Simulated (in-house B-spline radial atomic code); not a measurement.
Db⁵⁺. Computed with a B-spline radial atomic code. Model: all-electron spherical atom, spin shells full or empty, radial basis limit, no spin-orbit coupling, Breit or QED, empty-state partial waves extrapolated as (l+1/2)^-4, RPA, G0W0 and static COHSEX of the highest shell as one setting changes (uncorrelated shells keep exact exchange).

Without the two-electron picture change, core correlation of heavy ions comes too large.

Given: element Db; charge 5; filled core Rn; hamiltonian one-electron scalar X2C; mean-field start HSE06; highest l of empty states 9; nuclear rms radius 5.9599 fm; highest mean-field shell 5f.

Shell: 5f 7 7 (electrons up and down).

| lowest nl shells left uncorrelated | RPA correlation energy (hartree) | G0W0 level (eV) | G0W0 minus most complete (meV) | COHSEX level (eV) | linearised minus solved G0W0 (meV) |
| --- | --- | --- | --- | --- | --- |
| 0 | -9.7389 | -86.718 | 0 | -91.777 | -21.9 |
| 1 | -9.3636 | -86.718 | 0 | -91.777 | -21.9 |
| 2 | -9.1198 | -86.718 | 0.2 | -91.777 | -21.9 |
| 3 | -8.4339 | -86.717 | 0.7 | -91.776 | -21.9 |
| 4 | -8.2245 | -86.716 | 2.1 | -91.774 | -21.9 |
| 5 | -7.5676 | -86.71 | 7.9 | -91.771 | -21.9 |
| 6 | -6.4533 | -86.71 | 7.7 | -91.822 | -21.9 |
| 7 | -6.2625 | -86.706 | 12.2 | -91.81 | -21.8 |
| 8 | -5.6806 | -86.69 | 28.1 | -91.771 | -21.7 |
| 9 | ? | ? | ? | ? | ? |
| 10 | -3.1704 | -86.622 | 95.9 | -91.541 | -21.3 |
| 11 | -3.0195 | -86.609 | 109 | -91.518 | -21.3 |
| 12 | -2.5312 | -86.604 | 113.9 | -91.467 | -21.3 |
| 13 | -1.6462 | -87.167 | -449 | -92.213 | -25.5 |
| 14 | ? | ? | ? | ? | ? |
| 15 | -0.85758 | -87.674 | -956 | -91.719 | -23.3 |

(1) What follows for lowest nl shells left uncorrelated = 9?

(2) What follows for lowest nl shells left uncorrelated = 14?

Answers

(1) RPA correlation energy -4.6514 hartree; G0W0 level -86.659 eV; G0W0 minus most complete 58.6 meV; COHSEX level -91.704 eV; linearised minus solved G0W0 -21.6 meV.

(2) RPA correlation energy -1.4691 hartree; G0W0 level -87.233 eV; G0W0 minus most complete -514.5 meV; COHSEX level -92.13 eV; linearised minus solved G0W0 -26.4 meV.

Cost: 16 timed runs behind this took 1.2 to 4.4 s of wall time each (median 2.9 s), on one thread of Intel Xeon Gold 6455B (Sapphire Rapids). The hosts were shared, so the times are rough.
